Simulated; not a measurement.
La, configuration [Kr] 4d10 5s2 5p4 5d1 6s2 7s2 (not the ground configuration).

Calculated with a radial shooting solver on a logarithmic mesh with Libxc functionals: Dirac Kohn-Sham, BP86, spin-unpolarised, spherical densities, finite nucleus; open shells fill j = l - 1/2 first; Fermi nuclear charge, rms radius 4.855 fm.

Energy parts (eV):
| part | energy |
|---|---|
| total | -231202.59 |
| kinetic | 247412.56 |
| electron-nucleus | -561626.56 |
| Hartree | 88578.81 |
| exchange-correlation | -5567.40 |

Orbitals (lengths in bohr, moments of r in powers of bohr; <r^-3> diverges for s and p1/2):
orbital  occ.  eigenvalue (eV)  <r^-3>  small-component weight
1s1/2       2        -38738.50       -                4.44e-02
2s1/2       2        -6177.973       -                9.62e-03
2p1/2       2        -5827.898       -                9.65e-03
2p3/2       4        -5414.584    6684                9.09e-03
3s1/2       2        -1334.129       -                2.93e-03
3p1/2       2        -1186.430       -                2.87e-03
3p3/2       4        -1105.880    1336                2.71e-03
3d3/2       4        -846.9853   218.1                2.59e-03
3d5/2       6        -829.7540   199.0                2.55e-03
4s1/2       2        -281.9288       -                8.97e-04
4p1/2       2        -227.5532       -                8.32e-04
4p3/2       4        -210.3834   285.9                7.83e-04
4d3/2       4        -121.1718   38.56                6.43e-04
4d5/2       6        -118.1839   34.89                6.30e-04
5s1/2       2         -52.3915       -                2.13e-04
5p1/2       2         -36.9269       -                1.76e-04
5p3/2       2         -34.1096   46.84                1.64e-04
5d3/2       1         -12.9474   4.160                9.45e-05
5d5/2       0         -12.6285   3.756                9.24e-05
6s1/2       2          -9.7270       -                4.76e-05
6p1/2       0          -5.9891       -                3.48e-05
6p3/2       0          -5.5338   7.565                3.23e-05
7s1/2       2          -2.0679       -                9.67e-06
6d3/2       0          -1.5575  0.3879                1.14e-05
6d5/2       0          -1.5278  0.3505                1.11e-05

The highest occupied level is 7s1/2 at -2.068 eV. The configuration is held as typed, so some empty levels lie below it. Summed over all electrons, <r^2> = 210.5 bohr^2, which gives a Langevin (diamagnetic) susceptibility term of -167 x 10^-6 cm^3/mol.

The calculation behind this needed 0.2 s of wall time on one thread (processor not recorded).
